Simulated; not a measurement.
CdCl$_{2}$, triplet, geometry from GFN2-xTB (sharply bent here, while the true ground-state molecule is linear) (a triplet set on purpose: an excited state near the equilibrium geometry, but nearly degenerate with the open-shell singlet once the bond is broken into CdCl and Cl, as here) (core potentials on Cd), with bond 2-1 at 3.0 times its length.

Here is a job for the program.
Input:
```yaml
crystal:
  periodic: [false, false, false]
  atoms:
    - {symbol: Cd, position_ang: [-0.74733348, 0.29851729, -0.47268926]}
    - {symbol: Cl, position_ang: [6.99898203, -0.95356403, -0.17758937]}
    - {symbol: Cl, position_ang: [0.27534637, -0.72402919, 1.70897466]}
basis:
  gaussian:
    orbitals: def2-SV_P_.json
hamiltonian:
  xc: b3lyp
magnetization: {spin_polarized: true, initial_magnetization: 2}
scf: {lower_state_search: standard}
```
The basis file holds def2-SV(P) in the JSON format of the Basis Set Exchange.

Q: Give the number of basis functions at the level B3LYP/def2-SV(P).

A: 60

Q: What is the computed <S^2> (B3LYP/def2-SV(P))?

A: 2.006
